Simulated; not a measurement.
Saddle point of C$_{3}$H$_{9}$BClFZn, singlet (C₃H₉B ([CH3][B]([CH3])[CH3]) + ZnClF → C₂H₆BCl ([CH3][B]([CH3])[Cl]) + CH₃FZn ([CH3][Zn][F]); bonds formed: B1–Cl6, C2–Zn5; bonds broken: B1–C2, Zn5–Cl6), PBE0-D4/def2-TZVP structure:

```csv
atom,x (Å),y (Å),z (Å)
B1,-0.5744,0.2844,-0.0645
C2,1.3218,-0.7992,0.4192
C3,-0.3637,0.7078,-1.5639
C4,-1.5475,-0.8514,0.4057
Zn5,1.4355,1.0575,1.1573
Cl6,-0.7898,1.8481,1.0503
F7,2.6036,2.1580,1.9049
H8,2.3921,-0.7994,0.1686
H9,0.8453,-1.2492,-0.4457
H10,1.1604,-1.4541,1.2771
H11,-1.2839,1.1918,-1.9107
H12,0.4444,1.4255,-1.7243
H13,-0.1856,-0.1538,-2.2128
H14,-2.5737,-0.4945,0.2584
H15,-1.4505,-1.1061,1.4627
H16,-1.4342,-1.7657,-0.1824
```

Energies are electronic, without zero-point energy. Barriers and step energies count from the start structure reached by relaxing down the imaginary mode; all methods use the PBE0-D4 structures, on which another method's saddle can fall below an end. Basis: def2-TZVPP, with def2-QZVPP for the basis limit; cores frozen in the correlated methods. The 3s and 3p shells of Cu and Zn are frozen; filled d shells are correlated. B3LYP uses VWN-RPA correlation. Extrapolation: Hartree–Fock as exp(−7.88 √X), correlation as X^−2.97.

```
      method  barrier (eV)  step energy (eV)
       SPW92         0.541             0.308
      PBE-D4         0.679             0.200
     BLYP-D4         0.828             0.136
   r2SCAN-D4         0.791             0.345
      B97M-V         0.920             0.322
     PBE0-D4         0.777             0.326
    B3LYP-D4             ?             0.241
  r2SCAN0-D4         0.849             0.415
    BHLYP-D4             ?             0.390
CAM-B3LYP-D4         0.934             0.282
     wB97X-V         0.878             0.347
     wB97M-V         0.832             0.338
      B2PLYP         0.874             0.226
    PBE-QIDH         0.790             0.372
  RPA on PBE         0.766             0.271
          HF         1.368             0.475
         MP2             ?             0.258
        CCSD         0.903             0.353
     CCSD(T)         0.803             0.333
```

Task: Fill in the withheld barriers. (Judge from chemistry; the value comes from the calculation.)

Result: By the calculation: BHLYP-D4 1.034; B3LYP-D4 0.903; MP2 0.712 eV. Each is the energy of the saddle less that of the start structure, by the same method.

For comparison, the barrier by CCSD(T) at an estimated basis limit (MP2 extrapolated from triple and quadruple zeta, plus CCSD(T) − MP2 in triple zeta) is 0.823 eV.

The T1 diagnostic stays at or below 0.014. The end structure is not quite a true minimum (one mode of 41i cm⁻¹).

Ligand swaps between two centres remove the fluorinated layer in thermal atomic layer etching, and scramble precursors in the gas phase.

Labels in which every atom is bracketed show which atoms are joined, not bond orders.

For scale, one of the runs: CCSD(T)/def2-TZVPP, 387 basis functions, launched by `dft run in.yaml --threads 4 --pin off --events-out ev --progress --plain --max-ram 66560MiB --backend cuda --devices 0, --max-vram 37GiB`. Time: 26 s of wall clock on 4 CPU threads of an AMD EPYC 7R13 and a share of one NVIDIA H100; the host was shared. Peak host memory: 0.93 GiB.
